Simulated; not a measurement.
Ni IV, configuration [Ar] 3d7. Calculated with a radial shooting solver on a logarithmic mesh with Libxc functionals: scalar-relativistic Kohn-Sham, SCAN, spin-polarised, spherical densities, finite nucleus; open shells are filled with parallel spins first; meta-GGA in the generalised Kohn-Sham scheme; Fermi nuclear charge, rms radius 3.7757 fm.

Normalised radial functions P(r) = r R(r), r in bohr:

```
   r/bohr * 3p down (the largest magnitude, 1.21, reaches the edge; | marks zero)
 0.004668                             *
 0.005934                             *
 0.007543                             *
 0.009589                             *
  0.01219                             |*
   0.0155                             |*
   0.0197                             | *
  0.02504                             | *
  0.03184                             |   *
  0.04047                             |    *
  0.05145                             |      *
  0.06541                             |        *
  0.08249                             |           *
   0.1049                             |             *
   0.1333                             |             *
   0.1695                             |            *
   0.2154                             |       *
   0.2739                             *
   0.3482                  *          |
   0.4426         *                   |
   0.5626   *                         |
   0.7153  *                          |
   0.9093       *                     |
    1.156              *              |
    1.469                     *       |
    1.868                          *  |
    2.375                            *|
    3.019                             *
```

3p down: eigenvalue -110.35 eV, 1 radial node at r = 0.272 bohr, <r> = 0.772 bohr, 90 % of the charge inside 1.19 bohr.

The calculation behind this took 0.14 s of wall time on one thread (processor not recorded).
